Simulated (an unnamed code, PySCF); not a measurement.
Molecule: InF, net charge 0, triplet state. 
Coordinates optimised at B3LYP-D3(BJ)/def2-TZVP (unnamed code):
SMILES: [In][F]
```xyz
2

In     0.0000     0.0000    -0.3080
F      0.0000     0.0000     1.6767
```
Charge 0, spin multiplicity 3.

Wanted: vertical singlet-triplet gap (E(singlet) - E(triplet); the singlet is one closed-shell determinant, which may describe it poorly; each state is the SCF solution reached for its spin), in eV. Frozen core in correlated methods unless marked; unrestricted references for open shells; no spin-orbit coupling. Frozen are the shells of the preceding noble gas and the d and f shells that filled before the atom's block. Past Kr the def2 sets carry scalar-relativistic core potentials. CBS(X,Y): correlation extrapolated as X^-3; Hartree-Fock from the larger set.

CCSD(T)/CBS(def2-TZVPPD,def2-QZVPPD) (unnamed code) gives -3.48 eV.

### Question
Another calculation gave -3.78 eV. Which level was it?
A. SVWN5/def2-TZVPD (unnamed code)
B. B3LYP/def2-TZVPD (unnamed code)
C. B2PLYP/def2-TZVPD (unnamed code)
D. M06-2X/def2-TZVPD (PySCF)

### Answer
C, B2PLYP/def2-TZVPD (unnamed code). The others give -3.65 (M06-2X), -3.96 (B3LYP), -4.10 (SVWN5) eV.
